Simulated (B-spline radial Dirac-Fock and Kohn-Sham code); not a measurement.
# How the binding energies of Th⁷²⁺ add up

System: Th⁷²⁺ in the configuration [Ne] 3s2 3p6; nuclear rms radius 5.7848 fm (A = 232).

Input of the calculation (task.json; shells as n, l, electrons):

```json
{"items": [{
  "Z": 90,
  "q": 72,
  "cfg": [[1, 0, 2], [2, 0, 2], [2, 1, 6], [3, 0, 2], [3, 1, 6]],
  "A": 232,
  "rrms": 5.7848,
  "do": ["binding"]
}]}
```

Run with: `python xray_run.py task.json out`

Level of theory: relaxed Dirac-Fock hole states (ΔSCF) with Breit and QED corrections and a finite nucleus; a radial finite-basis atomic code. The model has no electron correlation. Energies are counted from the vacuum level.

All terms are in eV, carry their sign (relaxation lowers the binding energy) and add up to the binding energy; ⟨r⟩ is the mean radius of the orbital in the initial state.

| subshell | −ε (Koopmans) | relaxation | Gaunt | retardation | QED | binding energy | ⟨r⟩ (bohr) |
| --- | --- | --- | --- | --- | --- | --- | --- |
| 1s | 116588.0 | -40.27 | -495.55 | 48.11 | -237.26 | 115863.1 | 0.014 |
| 2s | 26598.4 | -9.10 | -59.32 | 4.37 | -39.54 | 26494.8 | 0.058 |
| 2p1/2 | 25871.5 | -12.43 | -95.37 | 7.74 | -2.97 | 25768.5 | 0.047 |
| 2p3/2 | 22377.2 | -9.20 | -59.50 | 13.36 | -5.31 | 22316.5 | 0.057 |
| 3s | 10450.3 | -1.15 | -14.62 | 1.47 | -10.59 | 10425.4 | 0.143 |
| 3p1/2 | 10154.0 | -1.50 | -23.72 | 2.29 | -1.26 | 10129.8 | 0.134 |
| 3p3/2 | 9230.7 | -1.09 | -15.26 | 4.05 | -1.78 | 9216.6 | 0.149 |

For the deepest level, K (1s), the Breit terms make up -0.386 % of the binding energy, QED -0.205 % and orbital relaxation -0.035 %.

Spin-orbit splittings: 2p 3452.0 eV, 3p 913.2 eV.

Going to the tabulated ground configuration of the next ion removes an electron from M3 (3p3/2), computed at 9216.6 eV. NIST lists 9220 ± 70 eV as the ionisation energy of this species (theoretical), +3.38 eV from the computed value, within the stated uncertainty.
